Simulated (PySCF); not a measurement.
**Assignment exercise: C₄H₄N₂O**

Atoms are numbered as in `[O:1]=[CH:2][n:3]1[cH:4][cH:5][n:6][cH:7]1`; H(Xn) means a hydrogen on atom n.

- structure optimised with GFN2-xTB
- PBE0/pcSseg-1 with gauge-including orbitals
- run in PySCF
- no solvent model, a single conformation, relativity neglected

Shifts are taken against calculated references (same method and geometry level): 13C (σref 186.93) and 1H (σref 31.72) vs TMS.

Q: Assign these signals to the numbered atoms. 13C{1H} NMR (computed): δ 160.9, 139.0, 138.9, 121.4.

A: 
| δ (ppm) | atoms | environment | reason |
| --- | --- | --- | --- |
| 160.9 | C2 | amide carbonyl carbon | it is a carbonyl in resonance with an O or N lone pair, the region of acids, esters and amides |
| 139.0 | C7 | aromatic CH between two ring heteroatoms | – |
| 138.9 | C5 | aromatic CH next to a ring nitrogen | – |
| 121.4 | C4 | aromatic CH next to a ring nitrogen | – |

C7 and C5 lie closer than the usual error of such a calculation, so a measured spectrum could show them in the other order.

Q: Assign these signals to the numbered atoms. 1H NMR (400 MHz, computed): δ 9.06 (s, 1H), 8.27 (m, 1H), 7.37 (m, 1H), 7.06 (m, 1H).

A: 
| δ (ppm) | atoms | environment | reason |
| --- | --- | --- | --- |
| 9.06 | H(C2) | hydrogen on an amide carbonyl carbon | – |
| 8.27 | H(C7) | hydrogen on an aromatic CH between two ring heteroatoms | it sits in the deshielding region of the aromatic ring current |
| 7.37 | H(C5) | hydrogen on an aromatic CH next to a ring nitrogen | the ring current deshields protons in the ring plane |
| 7.06 | H(C4) | hydrogen on an aromatic CH next to a ring nitrogen | – |

Shifts are as computed. Against solution values, carbons near 30 ppm lie about +3 ppm off and those near 130 ppm about +5 ppm (rms about the fit 2.1 ppm; single classes can miss by 10 ppm). Of 1328 compounds with measured shifts, 309 miss one by over three times the rms of a fit or turn the order of signals round; such compounds aren't used in these exercises. Signals without a measured value on file couldn't be tested in this way; 1H shifts scatter by 0.2 ppm about their fit, and single ones miss by 0.5 ppm. Multiplicities follow the n + 1 count of equivalent neighbours, as no J values were calculated; m marks all less simple cases, F and P coupling included.

The PBE0/pcSseg-1 NMR shielding run behind this (11 atoms in its input) took 15 s on one thread of Arm Neoverse V2, with a peak memory of 0.65 GiB. The host was shared, so the time is rough.
